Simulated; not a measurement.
All-electron atom: No86+ in [Ne] 3s2 3p4 (the NIST ground configuration).

Calculated with a radial shooting solver on a logarithmic mesh with Libxc functionals: non-relativistic Kohn-Sham, LB94 model potential, spin-polarised, spherical densities, point nucleus; open shells are filled with parallel spins first (spin-orbit coupling, left out, can overturn this in heavy ions); relativity is left out, which matters for an element this heavy.

Energy parts (eV):
kinetic: 619748.61
electron-nucleus: -1279194.17
Hartree: 45759.00
(The LB94 potential has no energy functional, so no total or exchange-correlation energy is given.)

Orbitals (lengths in bohr, moments of r in powers of bohr; <r^-3> diverges for s and p1/2):
| orbital | occ. | eigenvalue (eV) | <r^-3> | <1/r> | <r^2> |
|---|---|---|---|---|---|
| 1s up | 1 | -132952.8 | - | 101.5 | 0.0002925 |
| 1s down | 1 | -132952.8 | - | 101.5 | 0.0002925 |
| 2s up | 1 | -30023.60 | - | 24.45 | 0.004353 |
| 2s down | 1 | -30022.06 | - | 24.44 | 0.004355 |
| 2p up | 3 | -29482.70 | 39710 | 24.45 | 0.003181 |
| 2p down | 3 | -29475.37 | 39680 | 24.44 | 0.003183 |
| 3s up | 1 | -12576.07 | - | 10.40 | 0.02303 |
| 3s down | 1 | -12554.77 | - | 10.41 | 0.02303 |
| 3p up | 3 | -12361.82 | 10710 | 10.38 | 0.02056 |
| 3p down | 1 | -12343.66 | 10750 | 10.39 | 0.02054 |

The highest occupied level is 3p down at -12343.7 eV. For comparison, the ionisation energy in NIST's Atomic Spectra Database is 12800 eV (theoretical). In exact Kohn-Sham theory the highest level is minus the ionisation energy, but local and semilocal functionals leave it too shallow, through self-interaction and a potential that decays too fast; potentials with the right tail come closer. The spin density at the nucleus is -0.06 e/bohr^3 (1s -24.79, 2s 44.71, 3s -19.97). Spin moment in Bohr magnetons: 2. The electron density at the nucleus is 7.672e+05 e/bohr^3. Summed over all electrons, <r^2> = 0.1567 bohr^2, which gives a Langevin (diamagnetic) susceptibility term of -0.124 x 10^-6 cm^3/mol. The density falls to 0.001 e/bohr^3 at r = 0.43 bohr.

Time and hardware: the run behind this took 0.09 s (wall time) on one thread (processor not recorded).
